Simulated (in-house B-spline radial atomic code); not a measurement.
# Response and correlation of Rg⁶⁵⁺

Closed shell [Kr] 4d10. Computed with an all-electron radial atomic-structure program (B-spline basis): Dirac-Hartree-Fock, relativistic RPA (time-dependent Dirac-Hartree-Fock) for the response and second-order many-body perturbation theory for correlation, no-pair Dirac-Coulomb Hamiltonian, finite nucleus.

The configuration is carried over from the isoelectronic series.

Command:
```bash
python run_mb.py task.json out
```
Settings (nuclear radius in fm, box in bohr, cutoff in hartree):
```
basis_form          2
Z                   111
core_configuration  [Kr] 4d10
rms_radius          6.05221
mass_number         282
speed_of_light      137.036
box_radius          1.576
lmax                7
intervals           54
virtual_cutoff      308025.0
```

Run time, properties included: 5.6 s on 1 thread of Intel(R) Xeon(R) 6975P-C, with other jobs on the host.

```
multipole (bohr³, bohr⁵, bohr⁷)   uncoupled  coupled RPA
                         dipole    0.010505            ?
                     quadrupole   0.0004109   0.00041765
                       octupole  4.3927e-05   4.6383e-05
```

**Question.** What is the coupled dipole polarisability?

**Answer.** 0.0091793 atomic units, -13 % against the uncoupled value.

**Question.** Which subshells carry the dipole polarisability?

**Answer.** 4d5/2 60.4 %, 4d3/2 33.0 %, 4p3/2 4.4 %.

**Question.** What does the dipole shielding factor come to?

**Answer.** The dipole shielding factor is 0.416, against the exact N/Z = 46/111 = 0.414 of the non-relativistic theorem.

Dipole polarisability at imaginary frequency:

```json
{"u (Eh)": "0", "α(iu) (bohr³)": "0.009179"}
{"u (Eh)": "10.7", "α(iu) (bohr³)": "0.007521"}
{"u (Eh)": "26.8", "α(iu) (bohr³)": "0.0044"}
{"u (Eh)": "53.6", "α(iu) (bohr³)": "0.002362"}
{"u (Eh)": "80.4", "α(iu) (bohr³)": "0.001565"}
{"u (Eh)": "107", "α(iu) (bohr³)": "0.001138"}
{"u (Eh)": "161", "α(iu) (bohr³)": "0.0006869"}
{"u (Eh)": "214", "α(iu) (bohr³)": "0.0004667"}
{"u (Eh)": "268", "α(iu) (bohr³)": "0.0003367"}
{"u (Eh)": "375", "α(iu) (bohr³)": "0.0001998"}
{"u (Eh)": "536", "α(iu) (bohr³)": "0.0001102"}
{"u (Eh)": "804", "α(iu) (bohr³)": "5.39e-05"}
{"u (Eh)": "1070", "α(iu) (bohr³)": "3.196e-05"}
{"u (Eh)": "1610", "α(iu) (bohr³)": "1.487e-05"}
{"u (Eh)": "2680", "α(iu) (bohr³)": "5.602e-06"}
{"u (Eh)": "5360", "α(iu) (bohr³)": "1.445e-06"}
```

**Question.** What dispersion coefficients follow for two such ions (the dispersion part alone)?

**Answer.** C6 = (3/π)∫α(iu)²du = 0.001771 hartree·bohr⁶ and C8 = 0.0005889 hartree·bohr⁸.

Lowest J = 1 odd-parity excitations:

```json
{"energy (eV)": "379.91", "oscillator strength": "0.00426", "leading channel": "4d5/2 → f5/2", "weight": "0.97"}
{"energy (eV)": "458.49", "oscillator strength": "0.599", "leading channel": "4d5/2 → f7/2", "weight": "0.82"}
{"energy (eV)": "574.81", "oscillator strength": "2.2", "leading channel": "4d3/2 → f5/2", "weight": "0.896"}
{"energy (eV)": "1471.1", "oscillator strength": "0.636", "leading channel": "4d3/2 → p1/2", "weight": "1.0"}
{"energy (eV)": "1669.5", "oscillator strength": "0.861", "leading channel": "4d5/2 → p3/2", "weight": "0.935"}
{"energy (eV)": "1722.2", "oscillator strength": "0.558", "leading channel": "4p3/2 → s1/2", "weight": "0.934"}
{"energy (eV)": "1817.2", "oscillator strength": "0.0672", "leading channel": "4d3/2 → p3/2", "weight": "0.997"}
{"energy (eV)": "2080.3", "oscillator strength": "0.0222", "leading channel": "4d5/2 → f5/2", "weight": "0.972"}
```

Second-order correlation energy by the highest angular momentum of the excited pair (hartree): s -0.05733, p -0.3342, d -0.6522, f -1.476, g -0.4375, h -0.1925, i -0.08724, k -0.0445.

**Question.** What is the second-order correlation energy at the partial-wave limit?

**Answer.** The listed waves sum to -3.2819 hartree; extrapolating the increments as (l + 1/2)⁻⁴ gives -3.3729 hartree, -2 eV per electron.
